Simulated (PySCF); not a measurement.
Run record: excited-state job, Cu(acnac)(SMe2) (`CC1=CC(C)=[NH]->[Cu]([O]1)<-[S](C)C`).

Method: TDDFT CAM-B3LYP/def2-SVPD, vertical, gas phase, core orbitals frozen in the response (PySCF 2.14.0, density-fitted response routines). Geometry: PBE0-D3(BJ)/def2-SVP. The command runs a driver script over a list of jobs; the input below is this job's line of settings and its coordinates in Å.

Command:
```bash
OMP_NUM_THREADS=2 python probes_run.py task.json out
```

Input:
```
{"job": {"kind": "uv", "xc": "CAM-B3LYP", "basis": "def2-SVPD", "ip": false, "nstates": 15}, "charge": 0, "multiplicity": 1}
Cu    -1.455312    -0.467189     0.064579
O      0.616842    -0.484690     0.008004
C      1.255313     0.607076    -0.003649
C      2.760927     0.484617    -0.044486
C      0.697976     1.898193     0.021167
C     -0.671713     2.254802     0.060863
C     -0.995002     3.730442     0.059573
N     -1.681058     1.409347     0.087983
H      3.277466     1.452666    -0.081460
H      3.101920    -0.070179     0.844081
H      3.050849    -0.114000    -0.922294
H      1.404496     2.728651     0.005277
H     -0.095942     4.355791     0.127946
H     -1.656238     3.977652     0.905273
H     -1.530798     3.998106    -0.865669
H     -2.576482     1.889579     0.111626
S     -1.744772    -2.688685     0.022257
C     -0.569424    -3.120904     1.331395
C     -0.702658    -3.026633    -1.420604
H      0.332211    -2.502403     1.217520
H     -0.335107    -4.194193     1.283996
H     -1.056609    -2.898258     2.290386
H      0.210688    -2.419170    -1.349981
H     -0.470994    -4.100506    -1.472353
H     -1.276528    -2.736343    -2.310820
```

Output:
```
coarse grid: 94928 points
cycle   1  E = -2442.7160684087  dE =  1.314e+00  |g| = 1.910e+00  |ddm| = 1.107e+01
cycle   2  E = -2442.0292311219  dE =  6.868e-01  |g| = 2.682e+00  |ddm| = 2.356e+01
cycle   3  E = -2443.1956142538  dE = -1.166e+00  |g| = 2.475e-01  |ddm| = 2.136e+01
cycle   4  E = -2443.2009924498  dE = -5.378e-03  |g| = 1.994e-01  |ddm| = 7.674e-01
cycle   5  E = -2443.2078104771  dE = -6.818e-03  |g| = 4.399e-02  |ddm| = 4.293e-01
cycle   6  E = -2443.2081414026  dE = -3.309e-04  |g| = 7.167e-03  |ddm| = 1.268e-01
cycle   7  E = -2443.2081573596  dE = -1.596e-05  |g| = 5.948e-03  |ddm| = 2.982e-02
cycle   8  E = -2443.2081644067  dE = -7.047e-06  |g| = 2.102e-03  |ddm| = 1.496e-02
final grid: 200648 points
cycle   9  E = -2443.2081533947  dE =  1.061e-06  |g| = 3.991e-03  |ddm| = 2.117e-02
cycle  10  E = -2443.2081450509  dE =  8.344e-06  |g| = 9.034e-03  |ddm| = 3.839e-02
cycle  11  E = -2443.2081556018  dE = -1.055e-05  |g| = 5.312e-04  |ddm| = 2.711e-02
cycle  12  E = -2443.2081556672  dE = -6.541e-08  |g| = 1.072e-04  |ddm| = 1.037e-03
cycle  13  E = -2443.2081556720  dE = -4.843e-09  |g| = 5.505e-05  |ddm| = 3.171e-04
cycle  14  E = -2443.2081556738  dE = -1.765e-09  |g| = 1.475e-05  |ddm| = 2.682e-04
cycle  15  E = -2443.2081556739  dE = -6.503e-11  |g| = 6.812e-06  |ddm| = 3.829e-05
converged SCF energy = -2443.2081556739

Static polarisability (au): isotropic 144.372, principal 111.037 151.517 170.561

Singlet excitations
state   eV       nm        f      main configurations
  1   3.8371    323.1   0.00081   H->L 0.94
  2   4.3503    285.0   0.00601   H->L+2 0.86
  3   4.4556    278.3   0.20593   H-1->L 0.87
  4   4.6349    267.5   0.00016   H->L+1 0.71
  5   5.0837    243.9   0.00303   H-1->L+1 0.64, H-1->L+4 0.10, H-1->L+3 0.10
  6   5.3318    232.5   0.06756   H-1->L+2 0.59
  7   5.3481    231.8   0.00266   H-2->L 0.75, H-3->L 0.10
  8   5.4338    228.2   0.08297   H->L+3 0.30, H->L+4 0.23, H-1->L+2 0.15
  9   5.4424    227.8   0.00564   H-3->L 0.77, H-2->L 0.11
 10   5.5930    221.7   0.05287   H-2->L+1 0.29, H-4->L 0.18, H-3->L+1 0.13
 11   5.5972    221.5   0.00849   H-4->L 0.35, H-2->L+1 0.17, H->L+3 0.11
 12   5.6348    220.0   0.00089   H-2->L+2 0.55, H->L+7 0.12
 13   5.6733    218.5   0.00240   H-1->L+4 0.42, H-4->L+1 0.14, H-5->L+1 0.08
 14   5.6947    217.7   0.00265   H-4->L+1 0.28, H-3->L+2 0.22
 15   5.7413    216.0   0.01499   H-3->L+1 0.34, H-4->L+2 0.14, H-2->L+1 0.08

Triplet excitations (Tamm-Dancoff, eV): 3.0580 3.6624 4.0546 4.1947
```

The SCF starts on a coarse grid where the log names one; the energy can jump when the final grid takes over, and dE then counts from the start density on the new grid. H and L stand for HOMO and LUMO; the number after each pair is its weight.

How does the lowest singlet excitation compare with the HOMO–LUMO gap?

HOMO -6.65 eV and LUMO 0.60 eV give a gap of 7.25 eV; S1 at 3.84 eV lies 3.41 eV below it.

Give S1 in cm⁻¹ and kJ/mol.

3.8371 eV × 8065.54 = 30948 cm⁻¹; × 96.485 = 370.2 kJ/mol.

Summary of the converged run: HOMO -6.65 eV, LUMO 0.60 eV; lowest singlet 3.84 eV; lowest triplet 3.06 eV (Tamm–Dancoff); mean polarisability 144.4 au.

Time: 1.7 min wall, 3.8 min CPU (with the writing of density and orbital grids); peak memory 3.1 GiB. Hardware: AMD EPYC 9R45, 2 threads, no GPU, on a shared host.
Labels such as C1 count atoms from 1, the log's own numbers from 0.
